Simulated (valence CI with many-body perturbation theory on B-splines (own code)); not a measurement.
# Lr⁵⁴⁺: M1 decay

Level of theory: relativistic CI+MBPT: three valence electrons over a frozen Dirac-Fock core [Kr] 4d10, radial functions for each j: 7 s, 7 p, 7 d, 7 f, 4 g, 2 h, with the one-electron correlation potential Σ1, the two-electron term Σ2, the three-electron term Σ3, Breit, model QED; selected CI, second order for the rest, scaled by the run's own slope (own B-spline code, finite nucleus).

No measured spectrum was set against this ion. As an estimate, large intervals hold to a few tenths of a per cent, small ones and those within an open d or f shell to about a per cent. The list stops below the first excitations out of the core.

Lines 51 to 100 of 120 in falling wavelength, among levels below 291.63 eV, chosen from the decays that carry over 1 % of a level's rate. Wavelengths and rates use the calculated energies. S is in atomic units (e²a₀⁴ for E2 and M2, e²a₀⁶ for E3), for M1 in squared Bohr magnetons. Weak lines are less certain than strong ones. Lines between different terms over intervals too small for the method are left out, as are lines whose strength nearly cancels. The highest levels of a list are the least certain.

Levels are named by their leading jj configuration (3d3/2^4 stands for four electrons in 3d with j = 3/2), which in mixed levels can hold well under half, so a name can repeat and another be missing. Letters in brackets count levels of one name in rising energy.

| λ vac (nm) | Upper | Lower | Type | A (s⁻¹) | S (a.u.) |
| --- | --- | --- | --- | --- | --- |
| 46.28 | (4f5/2 4f7/2^2) J=1/2 | (4f5/2^2 4f7/2) J=3/2 [b] | M1 | 1.64e+05 | 1.20e+00 |
| 46.06 | (4f5/2 4f7/2^2) J=1/2 | (4f5/2^2 4f7/2) J=1/2 | M1 | 2.09e+04 | 1.52e-01 |
| 45.76 | (4f5/2 4f7/2^2) J=5/2 [c] | (4f5/2 4f7/2^2) J=3/2 [a] | M1 | 3.27e+03 | 6.97e-02 |
| 45.61 | (4f5/2 4f7/2^2) J=5/2 [a] | (4f5/2^2 4f7/2) J=7/2 [b] | M1 | 2.94e+04 | 6.21e-01 |
| 45.38 | (4f5/2 4f7/2^2) J=13/2 [b] | (4f5/2^2 4f7/2) J=11/2 [b] | M1 | 4.79e+04 | 2.33e+00 |
| 45.22 | (4f5/2 4f7/2^2) J=7/2 [a] | (4f5/2^2 4f7/2) J=7/2 [a] | M1 | 7.13e+04 | 1.96e+00 |
| 45.21 | (4f5/2 4f7/2^2) J=9/2 [b] | (4f5/2^2 4f7/2) J=7/2 [b] | M1 | 2.12e+05 | 7.27e+00 |
| 45.10 | (4f5/2 4f7/2^2) J=15/2 | (4f5/2^2 4f7/2) J=13/2 | M1 | 1.03e+05 | 5.61e+00 |
| 44.70 | (4f5/2 4f7/2^2) J=11/2 [a] | (4f5/2^2 4f7/2) J=13/2 | M1 | 1.46e+04 | 5.82e-01 |
| 44.52 | (4f5/2 4f7/2^2) J=7/2 [a] | (4f5/2^2 4f7/2) J=5/2 [a] | M1 | 1.96e+05 | 5.12e+00 |
| 43.22 | (4f5/2 4f7/2^2) J=3/2 [a] | (4f5/2^2 4f7/2) J=3/2 [a] | M1 | 2.62e+05 | 3.13e+00 |
| 42.72 | (4f5/2 4f7/2^2) J=3/2 [a] | (4f5/2^2 4f7/2) J=5/2 [a] | M1 | 3.88e+04 | 4.49e-01 |
| 42.26 | (4f7/2^3) J=9/2 | (4f5/2 4f7/2^2) J=7/2 [a] | M1 | 1.72e+05 | 4.81e+00 |
| 42.25 | (4f5/2 4f7/2^2) J=3/2 [b] | (4f5/2^2 4f7/2) J=3/2 [b] | M1 | 8.49e+04 | 9.50e-01 |
| 42.07 | (4f5/2 4f7/2^2) J=3/2 [b] | (4f5/2^2 4f7/2) J=1/2 | M1 | 1.73e+05 | 1.91e+00 |
| 42.06 | (4f5/2 4f7/2^2) J=3/2 [b] | (4f5/2^2 4f7/2) J=5/2 [b] | M1 | 4.93e+04 | 5.44e-01 |
| 42.04 | (4f5/2 4f7/2^2) J=13/2 [a] | (4f5/2^2 4f7/2) J=11/2 [a] | M1 | 3.84e+05 | 1.48e+01 |
| 41.93 | (4f5/2 4f7/2^2) J=9/2 [a] | (4f5/2^2 4f7/2) J=9/2 [a] | M1 | 2.33e+05 | 6.36e+00 |
| 41.81 | (4f7/2^3) J=9/2 | (4f5/2 4f7/2^2) J=11/2 [a] | M1 | 5.19e+04 | 1.41e+00 |
| 40.71 | (4f5/2^2 4f7/2) J=9/2 [a] | (4f5/2^3) J=9/2 | M1 | 1.60e+05 | 4.00e+00 |
| 40.19 | (4f5/2 4f7/2^2) J=13/2 [b] | (4f5/2^2 4f7/2) J=15/2 | M1 | 1.67e+04 | 5.63e-01 |
| 40.09 | (4f5/2 4f7/2^2) J=5/2 [b] | (4f5/2^2 4f7/2) J=3/2 [b] | M1 | 8.33e+04 | 1.19e+00 |
| 40.07 | (4f5/2 4f7/2^2) J=11/2 [a] | (4f5/2^2 4f7/2) J=9/2 [a] | M1 | 1.29e+05 | 3.70e+00 |
| 39.96 | (4f7/2^3) J=9/2 | (4f5/2 4f7/2^2) J=9/2 [a] | M1 | 1.78e+05 | 4.22e+00 |
| 39.92 | (4f5/2 4f7/2^2) J=5/2 [b] | (4f5/2^2 4f7/2) J=5/2 [b] | M1 | 1.79e+05 | 2.53e+00 |
| 39.67 | (4f5/2 4f7/2^2) J=7/2 [a] | (4f5/2^2 4f7/2) J=9/2 [a] | M1 | 5.39e+03 | 9.98e-02 |
| 39.67 | (4f5/2 4f7/2^2) J=5/2 [a] | (4f5/2^2 4f7/2) J=7/2 [a] | M1 | 6.06e+04 | 8.42e-01 |
| 39.54 | (4f5/2 4f7/2^2) J=5/2 [a] | (4f5/2^2 4f7/2) J=3/2 [a] | M1 | 6.84e+04 | 9.41e-01 |
| 39.36 | (4f5/2 4f7/2^2) J=9/2 [b] | (4f5/2^2 4f7/2) J=7/2 [a] | M1 | 2.22e+04 | 5.03e-01 |
| 39.26 | (4f7/2^3) J=15/2 | (4f5/2 4f7/2^2) J=13/2 [a] | M1 | 3.06e+05 | 1.10e+01 |
| 39.13 | (4f5/2 4f7/2^2) J=5/2 [a] | (4f5/2^2 4f7/2) J=5/2 [a] | M1 | 2.49e+04 | 3.32e-01 |
| 38.89 | (4f5/2 4f7/2^2) J=17/2 | (4f5/2^2 4f7/2) J=15/2 | M1 | 1.05e+05 | 4.11e+00 |
| 38.64 | (4f5/2^2 4f7/2) J=5/2 [b] | (4f5/2^3) J=3/2 | M1 | 6.91e+04 | 8.86e-01 |
| 38.63 | (4f5/2^2 4f7/2) J=1/2 | (4f5/2^3) J=3/2 | M1 | 1.22e+05 | 5.23e-01 |
| 38.48 | (4f5/2^2 4f7/2) J=3/2 [b] | (4f5/2^3) J=3/2 | M1 | 2.18e+03 | 1.84e-02 |
| 38.43 | (4f5/2 4f7/2^2) J=5/2 [c] | (4f5/2^2 4f7/2) J=7/2 [c] | M1 | 1.45e+05 | 1.84e+00 |
| 37.90 | (4f5/2 4f7/2^2) J=9/2 [c] | (4f5/2^2 4f7/2) J=9/2 [b] | M1 | 4.54e+04 | 9.17e-01 |
| 36.92 | (4f5/2 4f7/2^2) J=5/2 [b] | (4f5/2^2 4f7/2) J=7/2 [b] | M1 | 7.76e+04 | 8.69e-01 |
| 36.88 | (4f5/2 4f7/2^2) J=7/2 [b] | (4f5/2^2 4f7/2) J=5/2 [b] | M1 | 1.62e+05 | 2.41e+00 |
| 36.88 | (4f5/2 4f7/2^2) J=1/2 | (4f5/2^2 4f7/2) J=3/2 [a] | M1 | 1.48e+04 | 5.52e-02 |
| 36.37 | (4f5/2 4f7/2^2) J=9/2 [a] | (4f5/2^2 4f7/2) J=11/2 [a] | M1 | 3.80e+04 | 6.77e-01 |
| 36.20 | (4f5/2 4f7/2^2) J=11/2 [b] | (4f5/2^2 4f7/2) J=13/2 | M1 | 1.68e+04 | 3.54e-01 |
| 36.15 | (4f5/2^2 4f7/2) J=7/2 [a] | (4f5/2^3) J=9/2 | M1 | 3.87e+04 | 5.42e-01 |
| 35.50 | (4f5/2 4f7/2^2) J=13/2 [b] | (4f5/2^2 4f7/2) J=13/2 | M1 | 4.82e+04 | 1.12e+00 |
| 34.96 | (4f5/2 4f7/2^2) J=11/2 [a] | (4f5/2^2 4f7/2) J=11/2 [a] | M1 | 4.60e+04 | 8.76e-01 |
| 34.70 | (4f5/2 4f7/2^2) J=7/2 [c] | (4f5/2^2 4f7/2) J=9/2 [b] | M1 | 1.01e+05 | 1.25e+00 |
| 34.42 | (4f5/2 4f7/2^2) J=9/2 [c] | (4f5/2^2 4f7/2) J=11/2 [b] | M1 | 6.26e+04 | 9.47e-01 |
| 34.31 | (4f5/2 4f7/2^2) J=7/2 [b] | (4f5/2^2 4f7/2) J=7/2 [b] | M1 | 1.78e+04 | 2.13e-01 |
| 33.97 | (4f5/2 4f7/2^2) J=3/2 [b] | (4f5/2^2 4f7/2) J=5/2 [a] | M1 | 6.05e+04 | 3.52e-01 |
| 33.10 | (4f5/2 4f7/2^2) J=11/2 [b] | (4f5/2^2 4f7/2) J=9/2 [a] | M1 | 7.92e+03 | 1.28e-01 |

Run time: the run behind this took 44 s on one thread of Intel Xeon at 2.3 GHz. The host was shared with other jobs.
